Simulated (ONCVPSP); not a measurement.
## Transferability test, ONCV potential for protactinium

ONCVPSP 4.0.1 input, shortened (lines: element, Z, core and valence counts, functional; n l f; lmax; l rc ep ncon nbas qcut; lloc lpopt rc5 dvloc0; l nproj debl; icmod fcfact rcfact), PBEsol, fully relativistic:

```
  Pa 91.00   13    4  -116133      upf
    1    0    2.00
    2    0    2.00
    2    1    6.00
    3    0    2.00
    3    1    6.00
    3    2   10.00
    4    0    2.00
    4    1    6.00
    4    2   10.00
    4    3   14.00
    5    0    2.00
    5    1    6.00
    5    2   10.00
    5    3    2.00
    6    0    2.00
    6    1    6.00
    6    2    1.00
    3
    0    1.75    0.00    4    9    3.80
    1    2.60    0.00    3    6    6.50
    2    3.40    0.00    5   10    4.40
    3    1.40    0.00    4    7    7.70
    4    5    1.10    6.00
    0    2    3.60
    1    3    3.30
    2    2    0.90
    3    2    0.70
    1    0.65    0.00
```

Open shells are filled in proportion to 2j + 1.

Energies are relative to the spin-unpolarised reference configuration 5f2 6s2 6p6 6d1; without spin polarisation the order of configurations can differ from experiment.

```tsv
valence configuration	charge	ΔE all-electron (eV)	error AE − PS (meV)
5f2 6s2 6p6 6d1 7s2	0	-18.450	-3.5
5f2 6s2 6p6 6d1 7s1	+1	-11.813	-1.5
5f2 6s2 6p6 6d0	+3	17.819	-8.5
```

Problem. What are ΔE and the potential's error for 5f2 6s1 6p6 6d1 7s2?

Solution. ΔE = 31.954 eV all-electron; the error (AE − PS) is -23 meV.

Levels in the configuration 5f2 6s2 6p6 6d0:

```tsv
level	all-electron (eV)	pseudo (eV)
5f j=7/2	-23.790	-23.754
5f j=5/2	-24.544	-24.502
6s j=1/2	-67.650	-67.624
6p j=3/2	-42.072	-42.079
6p j=1/2	-50.556	-50.543
```

Note: ghosts flagged at negative energy: s at -107.0 eV; GHOST(+) flagged for d5/2 at 49.2 eV, d3/2 at 55.1 eV, p3/2 at 80.3 eV, p1/2 at 139.5 eV. A true bound ghost makes a file unfit for plane-wave use.

The ONCVPSP run behind this took 13 s (wall time) on one thread (processor not recorded).
